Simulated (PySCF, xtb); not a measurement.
C₄H₁₀Zn, SMILES C[CH2][Zn][CH2]C.

xtb with GFN2-xTB at its own geometry gives an orbital gap of 4.01 eV and a dipole moment of 0.14 D.

Geometry optimised at PBE-D3(BJ)/def2-SVP. The isomer is the one that the SMILES or the coordinates give; other isomers of the formula were not compared. Other conformers were not sampled.

**Question.** What does PBE0/def2-TZVP run with PySCF give? (An estimate is asked for; the answer gives what the named calculation found.)

**Answer.** gap 6.45 eV (levels -6.51 and -0.06 eV), dipole 0.10 D.
